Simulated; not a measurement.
`C[SiH](S)O[SiH3]` → C• + 8 H• + O• + S• + 2 Si•  (atomization)

Gas-phase electronic energies from the program, PBE0-D4/def2-TZVP geometries. CCSD(T)/CBS is the MP2 limit (def2-TZVPP, def2-QZVPP) plus CCSD(T) − MP2 in def2-TZVPP, frozen cores. This one scheme is used for every species, atoms too. Functionals use def2-TZVPP. B3LYP here is the variant with VWN-RPA as its local correlation; programs differ in this. Open shells (•) are unrestricted, without spin–orbit coupling. Spin–orbit coupling would lower the free atoms: a little for C, O, S, Si. Each species was taken in one conformer, which may not be the lowest.

`C[SiH](S)O[SiH3]`:

Cartesian coordinates in Å:
```
C 1.973 -0.290 0.635
Si 0.184 -0.771 0.566
S -0.052 -1.970 -1.193
O -0.774 0.554 0.507
Si -1.528 1.511 -0.592
H 2.149 0.376 1.483
H 2.607 -1.172 0.751
H 2.272 0.232 -0.277
H -0.243 -1.547 1.754
H -1.304 -2.352 -0.893
H -0.572 1.977 -1.629
H -2.637 0.773 -1.249
H -2.075 2.681 0.138
```

Question: What is ΔE at CCSD(T)/CBS? (Estimate.)

Answer: The calculation gave: +4573.3 kJ/mol.

Question: What do these levels give: PBE-D4, B3LYP-D4, ωB97M-V, B2PLYP, PBE, r2SCAN, PBE0, MP2/def2-TZVPP, CCSD/def2-TZVPP, HF/CBS(def2), MP2/CBS(def2), CCSD/CBS(def2)? (An estimate is asked.)

Answer: Computed: PBE-D4 4553.0, B3LYP-D4 4548.1, ωB97M-V 4577.5, B2PLYP 4497.4, PBE 4520.0, r2SCAN 4556.2, PBE0 4488.8, MP2/def2-TZVPP 4485.7, CCSD/def2-TZVPP 4397.5, HF/CBS(def2) 3441.0, MP2/CBS(def2) 4609.8, CCSD/CBS(def2) 4521.6 kJ/mol.

Largest T1 diagnostic among the species: 0.012.

In def2-TZVPP, CCSD(T) changes the Hartree–Fock value by +1019.1 kJ/mol (the triples alone add +51.7 kJ/mol) and MP2 changes it by +1055.5 kJ/mol; breaking electron pairs costs correlation energy, which Hartree–Fock lacks. The D4 term adds +53.2 kJ/mol with B3LYP and +28.4 kJ/mol with PBE0; it sums over pairs of atoms, weighted by their polarisabilities, and B3LYP, whose exchange is more repulsive, gets the larger term.

For atomizations the MP2-based limit and the directly extrapolated one differ by several kJ/mol either way, and by 10 to 25 for some Ge, Se and Sn compounds, so smaller differences from it don't rank the levels.

Wall-clock times of runs on species here (13 atoms): PBE-D4/def2-TZVPP single point, 4.2 s; PBE0-D4/def2-TZVPP single point, 6.5 s; B3LYP-D4/def2-TZVPP single point, 10 s; MP2/def2-QZVPP single point, 42 s; PBE0-D4/def2-TZVP relaxation, 6.5 min; CCSD(T)/def2-TZVPP single point, 6.6 min. They ran on 4 threads of Arm Neoverse V1. The hosts were shared with other jobs. The program was a development build.
